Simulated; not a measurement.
Computed order of ionisation of curium. At each step one electron was removed from each of the four highest sub-shells of the ion before, moves of one valence electron (up to charge 6) and the configuration listed by NIST were tried, and the lowest configuration was kept. Calculated with a radial shooting solver on a logarithmic mesh with Libxc functionals: Dirac Kohn-Sham, PBE, spin-unpolarised, spherical densities, finite nucleus; Fermi nuclear charge, rms radius of each element as measured or else 0.836 A^(1/3) + 0.57 fm. Sub-shells are occupied by j as written (lower j first in brackets).

| species | lowest configuration found | NIST configuration | margin to the next tried (eV) | IE (eV) | NIST IE (eV) | kind |
|---|---|---|---|---|---|---|
| Cm | [Rn] 5f(5/2: 6, 7/2: 2) 7s2 | [Rn] 5f(5/2: 6, 7/2: 1) 6d(3/2: 1, 5/2: 0) 7s2 lies 2.055 eV higher | 2.055 | 6.448 | 5.992 | exp. |
| Cm+ | [Rn] 5f(5/2: 6, 7/2: 2) 7s1 | [Rn] 5f(5/2: 6, 7/2: 1) 7s2 lies 1.138 eV higher | 1.138 | 11.992 | 12.4 | semi-emp. |
| Cm2+ | [Rn] 5f(5/2: 6, 7/2: 2) | same | 2.649 | 22.530 | 20.1 | semi-emp. |
| Cm3+ | [Rn] 5f(5/2: 6, 7/2: 1) | same | 1.414 | 37.034 | 37.7 | semi-emp. |
| Cm4+ | [Rn] 5f(5/2: 6, 7/2: 0) | same | 1.521 | 54.598 | 51 | theory |
| Cm5+ | [Rn] 5f(5/2: 5, 7/2: 0) | same | 11.636 | 71.955 | 69 | theory |
| Cm6+ | [Rn] 5f(5/2: 4, 7/2: 0) | same | 8.782 | 90.373 | 97 | theory |
| Cm7+ | [Rn] 5f(5/2: 3, 7/2: 0) | differs (not computed) | 5.604 | 109.75 | 112 | theory |
| Cm8+ | [Rn] 5f(5/2: 2, 7/2: 0) | differs (not computed) | 2.137 | 128.42 | 128 | theory |
| Cm9+ | [Hg] 5f(5/2: 2, 7/2: 0) 6p(1/2: 2, 3/2: 3) | differs (not computed) | 1.588 | 143.50 | 144 | theory |
| Cm10+ | [Hg] 5f(5/2: 2, 7/2: 0) 6p(1/2: 2, 3/2: 2) | differs (not computed) | 3.619 | 158.87 | 167 | theory |
| Cm11+ | [Hg] 5f(5/2: 2, 7/2: 0) 6p(1/2: 2, 3/2: 1) | differs (not computed) | 5.782 | 174.51 | 190 | theory |
| Cm12+ | [Hg] 5f(5/2: 2, 7/2: 0) 6p(1/2: 2, 3/2: 0) | same | 8.079 | 200.90 | 213 | theory |
| Cm13+ | [Hg] 5f(5/2: 1, 7/2: 0) 6p(1/2: 2, 3/2: 0) | same | 10.273 | 224.09 | 235 | theory |

Reference values: NIST Atomic Spectra Database (exp. = measured, semi-emp. = semi-empirical, theory = theoretical value adopted there). Spin polarisation and multiplet splitting are left out, so open shells lie too high by an amount that depends on their filling.

Beside tabulated values, note that spin-unpolarised runs miss the spin-polarisation part of the exchange energy of open shells.

Run times: 15 timed runs behind this took 0.16 to 0.2 s of wall time each (median 0.17 s), on one thread (processor not recorded).
